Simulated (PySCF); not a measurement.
## Ionisation energy of Po⁴⁵⁺ by level of theory

Po⁴⁵⁺ [Kr] 4d3 [4d3/2^3, M_J = 3/2] → Po⁴⁶⁺ [Kr] 4d2 [4d3/2^2, M_J = 2], as a difference of total energies. All numbers are calculated (PySCF 2.14, the two-component X2C-1e Hamiltonian, in an uncontracted even-tempered set (16 s from 6 bohr⁻², ratio 2.8; 14 p from 7.8 bohr⁻², ratio 2.8; 9 d from 7.8 bohr⁻², ratio 2.8; 3 f from 29 bohr⁻², ratio 3)). Correlated levels: [Ar] 3d10 frozen; the 90 highest virtual spinors dropped. "Screened" scales the spin-orbit matrix elements by Boettger's factors to mimic the two-electron term; Breit and QED terms are absent.

```json
{"method": "GHF (spin-free)", "ionisation energy (eV)": "2330.3"}
{"method": "GMP2 (spin-free)", "ionisation energy (eV)": "2330.2"}
{"method": "GHF (screened spin-orbit)", "ionisation energy (eV)": "2346.3"}
{"method": "GMP2 (screened spin-orbit)", "ionisation energy (eV)": "2346.8"}
```

Breit and QED terms and the two-electron picture change are absent.

The spin-free rows relax to the high-spin LS determinant and lack the spin-orbit shift.

The labels give the starting determinants; with spin-orbit coupling the two ends relaxed to ⟨J²⟩ = 3.76, ⟨L²⟩ = 7.69, ⟨S²⟩ = 2.16 and ⟨J²⟩ = 6.01, ⟨L²⟩ = 10.19, ⟨S²⟩ = 1.62.

For comparison: 2345 ± 4 eV (theoretical estimate listed by NIST; NIST Atomic Spectra Database, ionization energies).
